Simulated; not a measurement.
The numbers below are computed, except where a source is named.
Kr I, configuration [Ar] 3d8 4s2 4p6 4f2 (not the ground configuration). Level of theory: non-relativistic Kohn-Sham, r2SCAN, spin-polarised, spherical densities, point nucleus; open shells are filled with parallel spins first; meta-GGA in the generalised Kohn-Sham scheme (a radial shooting solver on a logarithmic mesh with Libxc functionals).

X-ray form factor f0, the Fourier transform of the density (f0(0) = 36):

| sin(theta)/lambda (1/angstrom) | f0 (electrons) |
|---|---|
| 0.05 | 33.552 |
| 0.1 | 32.064 |
| 0.15 | 30.104 |
| 0.2 | 27.852 |
| 0.25 | 25.640 |
| 0.3 | 23.640 |
| 0.4 | 20.439 |
| 0.5 | 18.033 |
| 0.6 | 16.013 |
| 0.8 | 12.494 |
| 1 | 9.739 |
| 1.25 | 7.536 |
| 1.5 | 6.324 |
| 2 | 5.007 |

The run behind this took 0.26 s (wall time) on one thread (processor not recorded).
